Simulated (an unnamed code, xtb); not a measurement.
## C7H9S+: which of two isomers lies lower

Structure X: `CSC1=CC=C[CH+]C1`, a singlet. Structure Y: `CCc1cc[s+]cc1`, a singlet. Both are isolated ions in the gas phase, relaxed with PBE-D3(BJ)/def2-SVP; the shapes shown needn't be the lowest conformers.

X (Å):

```csv
atom,x (Å),y (Å),z (Å)
C,-0.5307,-3.3494,-1.6022
C,-0.5118,-1.1703,0.1389
C,-0.6065,-0.5117,1.3866
C,-0.4529,0.8702,1.4595
C,-0.1968,1.6843,0.3077
C,-0.0956,1.0957,-0.9223
C,-0.2448,-0.3732,-1.0962
S,-0.7137,-2.8687,0.1331
H,-0.6601,-4.4480,-1.6147
H,-1.3156,-2.8835,-2.2306
H,0.4795,-3.0978,-1.9819
H,-0.8023,-1.0932,2.3004
H,-0.5320,1.3556,2.4453
H,-0.0846,2.7715,0.4253
H,0.1007,1.6932,-1.8264
H,0.6634,-0.7698,-1.6147
H,-1.0431,-0.5693,-1.8545
```

Y (Å):

```xyz
17

C    -0.5589   -1.6211   -0.7668
C    -0.9750   -0.1418   -0.9438
C    -0.6684    0.6540    0.2869
C     0.6020    1.2695    0.4335
C     0.9952    1.9848    1.5537
C    -1.4188    1.4142    2.5235
C    -1.6276    0.7425    1.3293
S     0.0195    2.2350    2.9293
H     0.5284   -1.7161   -0.5765
H    -1.1000   -2.0963    0.0750
H    -0.7975   -2.1821   -1.6905
H    -2.0611   -0.0852   -1.1603
H    -0.4372    0.2940   -1.8102
H     1.3269    1.1855   -0.3921
H     1.9904    2.4534    1.6261
H    -2.1930    1.4647    3.3068
H    -2.6061    0.2560    1.1879
```

Question: Which of the two would you expect CCSD(T)/def2-SVP + ΔMP2/def2-TZVPP electronic energies to favour?

Answer: Structure Y; the calculation gives E(Y) − E(X) = −62.5 kJ/mol.

Level by level:

| level | geometry | E(Y) − E(X) (kJ/mol) | departure from the last row (kJ/mol) | job, with rough time for the two |
| --- | --- | --- | --- | --- |
| GFN2-xTB | GFN2-xTB | −31.8 | +30.7 | optimisation |
| HF/STO-3G | GFN2-xTB | −75.4 | −12.9 | single point, 0.54 s |
| r2SCAN-D4/def2-SVP | GFN2-xTB | −38.8 | +23.7 | single point, 5.4 s |
| PBE-D3(BJ)/def2-SVP | PBE-D3(BJ)/def2-SVP | −36.1 | +26.4 | optimisation, 21 s |
| HF/def2-SVP | PBE-D3(BJ)/def2-SVP | −48.1 | +14.4 | part of the CCSD(T) run |
| MP2/def2-SVP | PBE-D3(BJ)/def2-SVP | −77.7 | −15.2 | part of the CCSD(T) run |
| CCSD(T)/def2-SVP | PBE-D3(BJ)/def2-SVP | −62.5 | 0.0 | single point |
| CCSD(T)/def2-SVP + ΔMP2/def2-TZVPP | PBE-D3(BJ)/def2-SVP | −62.5 |  | single point, 2.5 min |

As drawn, Y has 4 C∷C, 2 C∷S in place of 2 C–S, 2 C=C, 2 C–C (∷ is an aromatic bond). Structure X has a 6-membered ring, Y a 6-membered ring (with an aromatic ring).

None of the levels shown reverses the order. The largest departure from CCSD(T)/def2-SVP + ΔMP2/def2-TZVPP is that of GFN2-xTB, 30.7 kJ/mol. The last row adds to CCSD(T) the change of the MP2 difference between the two basis sets, here 0.0 kJ/mol.

With thermal terms from frequencies at re-optimised GFN2-xTB minima (ideal gas, soft modes damped towards free rotors, one conformer each, 298.15 K, 1 atm): on the last row, ΔE + ΔZPE = −56.8, ΔH = −57.1, ΔG = −57.4 kJ/mol.

The correlated steps freeze 12 core orbitals. Programs: unnamed code, xtb 6.7.1; the last row on 4 threads of Arm Neoverse V1 on a shared host.

Wall time of the runs with 17 atoms in the input: unnamed code (10 runs), 0.26 to 61 s each. They ran on 4 threads of Arm Neoverse V1. Each time covers all that its run computed. The machines were shared with other jobs. The unnamed code was a development build.
